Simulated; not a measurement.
All-electron atom: Mo in [Kr] 4d5 5s1.

Method: Dirac Kohn-Sham, LDA (Slater exchange, Perdew-Zunger correlation), spin-unpolarised, spherical densities, finite nucleus; open shells fill j = l - 1/2 first; Fermi nuclear charge, rms radius 4.4091 fm; computed with a radial shooting solver on a logarithmic mesh with Libxc functionals.

Energy parts (hartree):
total: -4044.95790
kinetic: 4192.97358
electron-nucleus: -9777.46438
Hartree: 1658.96014
exchange-correlation: -119.42724

Orbitals (lengths in bohr, moments of r in powers of bohr; r(max) is where P^2 peaks; r(90%) holds 90 % of the orbital's charge):
1s1/2: occ. 2; eigenvalue (hartree) -727.0800; r(max) 0.02290; <r> 0.03520; r(90%) 0.0631; <r^2> 0.001672
2s1/2: occ. 2; eigenvalue (hartree) -102.6902; r(max) 0.1299; <r> 0.1536; r(90%) 0.238; <r^2> 0.02785
2p1/2: occ. 2; eigenvalue (hartree) -94.53817; r(max) 0.1009; <r> 0.1308; r(90%) 0.214; <r^2> 0.02101
2p3/2: occ. 4; eigenvalue (hartree) -90.62877; r(max) 0.1048; <r> 0.1354; r(90%) 0.220; <r^2> 0.02238
3s1/2: occ. 2; eigenvalue (hartree) -17.45509; r(max) 0.3843; <r> 0.4295; r(90%) 0.635; <r^2> 0.2115
3p1/2: occ. 2; eigenvalue (hartree) -14.35049; r(max) 0.3712; <r> 0.4239; r(90%) 0.642; <r^2> 0.2094
3p3/2: occ. 4; eigenvalue (hartree) -13.70617; r(max) 0.3806; <r> 0.4345; r(90%) 0.657; <r^2> 0.2198
3d3/2: occ. 4; eigenvalue (hartree) -8.19496; r(max) 0.3204; <r> 0.4135; r(90%) 0.662; <r^2> 0.2059
3d5/2: occ. 6; eigenvalue (hartree) -8.07285; r(max) 0.3231; <r> 0.4170; r(90%) 0.667; <r^2> 0.2092
4s1/2: occ. 2; eigenvalue (hartree) -2.36201; r(max) 0.9872; <r> 1.106; r(90%) 1.62; <r^2> 1.390
4p1/2: occ. 2; eigenvalue (hartree) -1.47710; r(max) 1.052; <r> 1.216; r(90%) 1.81; <r^2> 1.700
4p3/2: occ. 4; eigenvalue (hartree) -1.38430; r(max) 1.078; <r> 1.248; r(90%) 1.86; <r^2> 1.792
5s1/2: occ. 1; eigenvalue (hartree) -0.15837; r(max) 2.928; <r> 3.553; r(90%) 5.35; <r^2> 14.53
4d3/2: occ. 4; eigenvalue (hartree) -0.14679; r(max) 1.382; <r> 1.992; r(90%) 3.32; <r^2> 5.022
4d5/2: occ. 1; eigenvalue (hartree) -0.13930; r(max) 1.397; <r> 2.024; r(90%) 3.39; <r^2> 5.200

The highest occupied level is 4d5/2 at -3.790 eV. For comparison, the ionisation energy in NIST's Atomic Spectra Database is 7.092 eV (measured). In exact Kohn-Sham theory the highest level is minus the ionisation energy, but local and semilocal functionals leave it too shallow, through self-interaction and a potential that decays too fast; potentials with the right tail come closer. Summed over all electrons, <r^2> = 57.15 bohr^2, which gives a Langevin (diamagnetic) susceptibility term of -45.3 x 10^-6 cm^3/mol. The electron density at the nucleus is 9.046e+04 e/bohr^3. The density falls to 0.001 e/bohr^3 at r = 4.70 bohr.

Beside tabulated values, note that spin-unpolarised runs miss the spin-polarisation part of the exchange energy of open shells.

The run behind this took 0.13 s (wall time) on one thread (processor not recorded).
